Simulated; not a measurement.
Values are calculated unless marked as measured or tabulated.
The protactinium ion Pa5+, configuration [Xe] 4f14 5d10 5f(up 1, down 1) 6p6 6s(up 0, down 0) (spins set by hand, not the high-spin state).

Level of theory: scalar-relativistic Kohn-Sham, r2SCAN, spin-polarised, spherical densities, finite nucleus; meta-GGA in the generalised Kohn-Sham scheme; Fermi nuclear charge, rms radius 5.6995 fm (a radial shooting solver on a logarithmic mesh with Libxc functionals).

Energy parts (eV):
part                       energy
total                  -739781.51
kinetic                 865140.92
electron-nucleus      -1863784.19
Hartree                 271410.46
exchange-correlation    -12548.70

Orbitals (lengths in bohr, moments of r in powers of bohr; <r^-3> diverges for s and p1/2; r(max) is where P^2 peaks):
orbital  occ.  eigenvalue (eV)      <r>       <r^4>    r(max)  <r^-3>
1s          2        -113071.5  0.01388   2.079e-07  0.008288       -
2s          2        -21133.58  0.05826  0.00002861   0.04911       -
2p          6        -17639.03  0.05413  0.00002576   0.04184   45370
3s          2        -5369.753   0.1502    0.001008    0.1388       -
3p          6        -4393.195   0.1542    0.001194    0.1413   10980
3d         10        -3527.244   0.1403   0.0009231    0.1156    1229
4s          2        -1406.249   0.3258     0.02049    0.3096       -
4p          6        -1085.870   0.3502     0.02827    0.3301    2867
4d         10        -756.0532   0.3640     0.03584    0.3335   292.1
4f         14        -405.2531   0.3622     0.04257    0.2914   64.66
5s          2        -351.5269   0.6836      0.3815    0.6474       -
5p          6        -253.3394   0.7673      0.6218    0.7176   660.7
5d         10        -147.0593   0.9007       1.277    0.8128   55.20
5f          2         -51.1521    1.334       7.698     1.070   6.023
6s          0         -95.5785    1.472       8.095     1.372       -
6p          6         -69.8979    1.728       15.45     1.602   126.3

The highest occupied level is 5f at -51.152 eV. The configuration is held as typed, so some empty levels lie below it. Summed over all electrons, <r^2> = 43.55 bohr^2, which gives a Langevin (diamagnetic) susceptibility term of -34.5 x 10^-6 cm^3/mol. The electron density at the nucleus is 6.293e+06 e/bohr^3 (large components only). The density falls to 0.001 e/bohr^3 at r = 3.37 bohr.

The calculation behind this needed 0.37 s of wall time on one thread (processor not recorded).
